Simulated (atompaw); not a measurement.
## PBE PAW (atompaw) dataset for Cs, scalar-relativistic all-electron reference.

The input file (atompaw 4.2.0.5):

```
Cs 55
GGA-PBE scalarrelativistic loggrid 2001 logderivrange -2 5 176
6 6 5 0 0 0
6 0 0.75
6 1 0.25
5 2 0
0 0 0
c
c
c
c
c
v
c
c
c
c
v
c
c
v
2
3.00 2.75 1.95 2.20
y
0.85
n
y
1.85
n
y
0.35
n
custom rrkj gramschmidtortho sinc
3 0 troulliermartins
3.00
3.00
3.00
3.00
3.00
3.00
PWSCFOUT
UPFDX 0.0125d0 UPFXMIN -7.d0 UPFZMESH 55.d0
END
```

Command:

```bash
atompaw < Cs.input > Cs.log
```

The program printed (summary file):

```
[... start of the log left out ...]
   Valence                  :     -383.99103606148628

 PAW parameters:
       lmax =            2
         rc =    3.0045429817457108
        irc =         1511
   rc_shape =    2.7539933096149278
    rc_vloc =    1.9570777075651180
    rc_core =    2.2078466273546495
   Vloc: Norm-conserving Troullier-Martins with l= 3;e=   0.0000E+00
   Projector type: RRKJ pseudization + Gram-Schmidt ortho.
   Sinc^2 compensation charge shape zeroed at   2.7540E+00

 Number of basis functions     6
 No.   n  nodes  l      Energy         Cp coeff         Occ
  1    6    5    0   -0.1656961E+00  0.1000000E+01  0.7500000E+00
  2  999    6    0    0.8500000E+00  0.8922078E-01  0.0000000E+00
  3    6    4    1   -0.6583928E-01  0.1000000E+01  0.2500000E+00
  4  999    5    1    0.1850000E+01  0.3009719E+00  0.0000000E+00
  5    5    2    2   -0.4231933E-01  0.1000000E+01  0.0000000E+00
  6  999    3    2    0.3500000E+00  0.6833813E-02  0.0000000E+00

 Eigenvalues of overlap operator (in the basis of projectors):
    1       -6.55698119E-01
    2        9.54560842E-02
    3        1.72263007E-01
    4        1.97406144E+00
    5        7.57008662E+01
    6        1.05290715E+02

The overlap operator has at least one negative eigenvalue!
It might be not positive definite...
Program is stopping.
This probably means that your projectors are too similar
or that your PAW basis is incomplete.
Advice: try to change your input parameters (f.i. : reference energies).
```

The run stopped because the overlap operator built from these waves and projectors is not positive definite.

The run took about 11 s on one core of a shared server CPU.
